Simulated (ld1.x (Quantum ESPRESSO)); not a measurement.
## S (Z = 16): ultrasoft pseudisation with LDA (PZ), scalar-relativistic reference atom.

```
Element                 : S
Generator               : ld1.x (Quantum ESPRESSO) 7.5
Type                    : ultrasoft
Functional              : LDA (PZ)
Relativity              : scalar-relativistic
Frozen core             : [He]
Valence charge          : 14
Reference configuration : 2s2 2p6 3s2 3p2.5 (charge +1.5)
Partial waves           : 2s (bound): rcut 0.70, rcutus 0.90 bohr; 3s (bound): rcut 0.70, rcutus 0.90 bohr; 2p (bound): rcut 0.65, rcutus 0.70 bohr; 3p (bound): rcut 0.65, rcutus 0.70 bohr; 3d channel at 0.35 Ry: rcut 0.75, rcutus 0.80 bohr; 3d channel at 1.4 Ry: rcut 0.75, rcutus 0.80 bohr
Local potential         : all-electron potential smoothed inside 0.75 bohr (lloc = -1)
Core correction         : Bessel-smoothed model core inside 0.40 bohr
Augmentation charge     : PSQ, inside the norm-conserving radii
```

All-electron outer shells of the reference configuration (LDA (PZ), scalar-relativistic, ld1.x):

| shell | level (eV) | outermost node (bohr) | outermost maximum (bohr) |
| --- | --- | --- | --- |
| 2s | -229.24 | 0.13 | 0.39 |
| 2p | -175.01 | – | 0.33 |
| 3s | -33.36 | 0.60 | 1.37 |
| 3p | -22.32 | 0.58 | 1.51 |

Results:

```json
{
  "Largest excitation error": "-381 meV (all-electron minus pseudo) for 2s1 2p6 3s2 3p4, out of 7 test configurations",
  "Lowest eigenvalue of the overlap operator": "-0.16 (s channel); it is negative, so in a basis up to 400 Ry S is not positive definite and the file is unfit for use",
  "Density cutoff estimated by the generator": "957 Ry"
}
```

The ghost test of this file was not conclusive. Its overlap operator is not positive definite in a basis up to 400 Ry (lowest eigenvalue s -0.16), so the file is unfit for use: the generalised eigenproblem breaks down once the basis is large enough, and its test numbers describe a broken file.

Generation and tests took about 2.7 s on one core of a shared server CPU.
